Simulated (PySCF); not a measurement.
Species: C5H4NO3S (charge -1).
Numbering: `[O:1]=[S:2](=[O:3])([O-:4])[c:5]1[cH:6][cH:7][cH:8][cH:9][n:10]1` (hydrogens: H11 on C6; H12 on C7; H13 on C8; H14 on C9)

The same species was optimised twice, with GFN2-xTB and with PBE0-D3(BJ)/def2-SVP (PySCF), and the same property calculations (PySCF, gas phase) were run on both structures.

| coordinate | GFN2-xTB | PBE0-D3(BJ)/def2-SVP | change |
| --- | --- | --- | --- |
| S2–O4 (Å) | 1.464 | 1.481 | +0.017 |
| S2=O3 (Å) | 1.457 | 1.473 | +0.016 |
| O1=S2 (Å) | 1.458 | 1.473 | +0.015 |
| C5–N10 (Å) | 1.319 | 1.331 | +0.012 |
| C5–C6 (Å) | 1.387 | 1.400 | +0.013 |
| C8–C9 (Å) | 1.386 | 1.395 | +0.009 |
| C6–C7 (Å) | 1.383 | 1.390 | +0.007 |
| C7–C8 (Å) | 1.389 | 1.395 | +0.006 |
| S2–C5 (Å) | 1.831 | 1.825 | -0.006 |
| C9–N10 (Å) | 1.324 | 1.328 | +0.004 |
| S2–C5–C6 (°) | 117.4 | 118.7 | +1.3 |
| S2–C5–N10 (°) | 119.6 | 118.3 | -1.3 |
| O3–S2–C5 (°) | 104.7 | 103.9 | -0.8 |
| O1–S2–C5 (°) | 104.6 | 103.9 | -0.7 |
| O3–S2–O4 (°) | 113.7 | 114.4 | +0.7 |
| O1–S2–O4 (°) | 113.7 | 114.4 | +0.7 |
| C6–C7–C8 (°) | 118.3 | 118.7 | +0.4 |
| O4–S2–C5 (°) | 103.2 | 102.8 | -0.4 |
| O1–S2–C5–C6 (°) | -119 | -119 | 0 |

Rotational constants: A = 2802, B = 861.5, C = 754.1 MHz (GFN2-xTB) against A = 2743, B = 860.0, C = 751.1 MHz (PBE0-D3(BJ)/def2-SVP). Point groups within 0.08 Å: Cs and Cs. Atoms that the bonding makes alike are paired by their places after alignment.

On the GFN2-xTB structure: lowest singlet, TDDFT (eV) 3.93 [PBE0/def2-SVPD]; lowest triplet, Tamm–Dancoff (eV) 3.74 [PBE0/def2-SVPD]; isotropic polarisability (au) 99.2 [PBE0/def2-SVPD]; HOMO (eV) -2.59 [PBE0/def2-SVPD]; LUMO (eV) 2.29 [PBE0/def2-SVPD]; HOMO (eV) -2.21 [PBE0/pcSseg-1]; LUMO (eV) 2.48 [PBE0/pcSseg-1]; GIAO shielding of O1/O3/O4 (mean) (ppm) 112.9 [PBE0/pcSseg-1]; GIAO shielding of S2 (ppm) 194.8 [PBE0/pcSseg-1]; GIAO shielding of C5 (ppm) 5.3 [PBE0/pcSseg-1]; GIAO shielding of C6 (ppm) 60.2 [PBE0/pcSseg-1]; GIAO shielding of C7 (ppm) 48.7 [PBE0/pcSseg-1]; GIAO shielding of C8 (ppm) 64.5 [PBE0/pcSseg-1]; GIAO shielding of C9 (ppm) 34.8 [PBE0/pcSseg-1]; GIAO shielding of N10 (ppm) -88.2 [PBE0/pcSseg-1].

Problem. What do these properties become on the PBE0-D3(BJ)/def2-SVP structure?

Solution. 
```csv
property,level,on GFN2-xTB,on PBE0-D3(BJ)/def2-SVP,change
"lowest singlet, TDDFT (eV)",PBE0/def2-SVPD,3.93,3.94,+0.01
"lowest triplet, Tamm–Dancoff (eV)",PBE0/def2-SVPD,3.74,3.74,0.00
isotropic polarisability (au),PBE0/def2-SVPD,99.2,100.9,+1.7
HOMO (eV),PBE0/def2-SVPD,-2.59,-2.65,-0.06
LUMO (eV),PBE0/def2-SVPD,2.29,2.25,-0.04
"energy, GFN2-xTB geometry as zero (kcal/mol)",PBE0/def2-SVPD,0.0,-1.6,-1.6
HOMO (eV),PBE0/pcSseg-1,-2.21,-2.27,-0.06
LUMO (eV),PBE0/pcSseg-1,2.48,2.44,-0.04
"energy, GFN2-xTB geometry as zero (kcal/mol)",PBE0/pcSseg-1,0.0,-1.4,-1.4
GIAO shielding of O1/O3/O4 (mean) (ppm),PBE0/pcSseg-1,112.9,100.3,-12.6
GIAO shielding of S2 (ppm),PBE0/pcSseg-1,194.8,180.5,-14.3
GIAO shielding of C5 (ppm),PBE0/pcSseg-1,5.3,2.8,-2.5
GIAO shielding of C6 (ppm),PBE0/pcSseg-1,60.2,58.5,-1.7
GIAO shielding of C7 (ppm),PBE0/pcSseg-1,48.7,47.2,-1.5
GIAO shielding of C8 (ppm),PBE0/pcSseg-1,64.5,62.5,-2.0
GIAO shielding of C9 (ppm),PBE0/pcSseg-1,34.8,32.3,-2.5
GIAO shielding of N10 (ppm),PBE0/pcSseg-1,-88.2,-94.1,-5.9
```

The heavy atoms differ by 0.022 Å rms after alignment (one structure mirrored). Among bonds between heavy atoms S2=O3 and S2–O4 change most and about equally (+0.016 to +0.017 Å). Changes are differences of the printed values. Neither structure is proved a minimum here. Geometry: PBE0-D3(BJ)/def2-SVP; no solvent, vibrations or thermal averaging. The geometry's basis has no diffuse functions, a weakness for an anion.

Shape of the structure used: `[O:1]=[S:2](=[O:3])([O-:4])[c:5]1[cH:6][cH:7][cH:8][cH:9][n:10]1`: O1–S2–C5–C6 -119°.

Wall-clock times with 14 atoms in the input: PBE0/pcSseg-1 NMR shielding (2 runs), 29 to 35 s each; PBE0-D3(BJ)/def2-SVP geometry optimisation, 2.1 min; TDDFT PBE0/def2-SVPD (2 runs), 54 s to 3.6 min each. They ran on one thread (processor not recorded). This isn't a like-for-like benchmark.
